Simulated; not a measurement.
All-electron atom: the einsteinium ion Es51+ in [Kr] 4d10 4f2.

All-electron calculation, scalar-relativistic Kohn-Sham, r2SCAN, spin-polarised, spherical densities, finite nucleus; open shells are filled with parallel spins first (spin-orbit coupling, left out, can overturn this in heavy ions); meta-GGA in the generalised Kohn-Sham scheme; Fermi nuclear charge, rms radius 5.85 fm (estimated from 0.836 A^(1/3) + 0.57 fm). Program: a radial shooting solver on a logarithmic mesh with Libxc functionals.

Energy parts (eV):
| part | energy |
|---|---|
| total | -871252.40 |
| kinetic | 1068761.17 |
| electron-nucleus | -2115976.41 |
| Hartree | 187844.94 |
| exchange-correlation | -11882.10 |

Orbitals (lengths in bohr, moments of r in powers of bohr; r(max) is where P^2 peaks; r(90%) holds 90 % of the orbital's charge):
orbital  occ.  eigenvalue (eV)  r(90%)  <1/r>       <r^4>    r(max)
1s down     1        -141612.4  0.0228  140.8   1.313e-07  0.007063
1s up       1        -141612.4  0.0228  140.8   1.313e-07  0.007063
2s up       1        -29288.41  0.0802  33.28  0.00001728   0.04295
2s down     1        -29288.32  0.0802  33.28  0.00001728   0.04295
2p up       3        -24125.06  0.0799  26.56  0.00001707   0.03756
2p down     3        -24124.93  0.0799  26.56  0.00001707   0.03756
3s up       1        -9379.993   0.193  12.26   0.0005897    0.1219
3s down     1        -9374.619   0.193  12.27   0.0005887    0.1219
3p up       3        -7959.157   0.205  10.41   0.0007380    0.1264
3p down     3        -7953.284   0.205  10.41   0.0007366    0.1264
3d up       5        -6876.217   0.193  9.543   0.0005685    0.1038
3d down     5        -6871.657   0.192  9.549   0.0005669    0.1037
4s up       1        -4066.896   0.384  5.676    0.009450    0.2635
4s down     1        -4059.766   0.384  5.668    0.009479    0.2636
4p up       3        -3566.476   0.412  4.985     0.01251    0.2816
4p down     3        -3560.102   0.412  4.977     0.01255    0.2817
4d up       5        -3137.418   0.422  4.589     0.01343    0.2790
4d down     5        -3130.813   0.422  4.582     0.01348    0.2791
4f up       2        -2751.709   0.397  4.309     0.01020    0.2304
4f down     0        -2743.312   0.397  4.305     0.01026    0.2306
5s up       0        -2219.878   0.661  3.143     0.08601    0.4849
5s down     0        -2215.684   0.662  3.141     0.08631    0.4851
5p up       0        -2004.566   0.709  2.827      0.1132    0.5205
5p down     0        -2000.443   0.710  2.825      0.1137    0.5209

The highest occupied level is 4f up at -2751.7 eV. Spin moment in Bohr magnetons: 2. The density falls to 0.001 e/bohr^3 at r = 0.84 bohr.

Time and hardware: the run behind this needed 0.25 s on one thread (processor not recorded).
